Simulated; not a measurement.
Total energies of (KMe)2 ring (C₂H₆K₂) from the program at r2SCAN-D4/def2-TZVP, gas phase (1 Eh = 27.2114 eV = 2625.5 kJ/mol). The reference geometry is relaxed at B3LYP-D4/def2-SVP.

```
                state   geometry  energy (Eh)
     charge 0 singlet  reference  -1279.53215
     charge 1 doublet  reference  -1279.32171
free K atom (doublet)          –   -599.87040
free C atom (triplet)          –    -37.83292
free H atom (doublet)          –     -0.49993
```

Task: Work out the vertical ionisation energy to the doublet.

Result: E(charge 1 doublet) − E(charge 0 singlet) = -1279.32171 − (-1279.53215) = 0.21044 Eh = 5.73 eV. For comparison, −ε of the highest occupied level is 3.21 eV at this level, 2.52 eV less.

Task: What is the binding energy per atom against free atoms?

Result: Atoms: 2 × (-599.87040) + 2 × (-37.83292) + 6 × (-0.49993) = -1278.40622 Eh. Binding: -1278.40622 − (-1279.53215) = 1.12593 Eh = 30.64 eV, or 3.06 eV for each of 10 atoms (no zero-point energy, no counterpoise term).

Cost: of two timed runs behind this (r2SCAN-D4/def2-TZVP single point; inputs of 10 atoms), the shorter took 6.5 s of wall time and the longer 15 s, on 2 threads of Arm Neoverse V1. The hosts were shared with other jobs. The program was a development build.
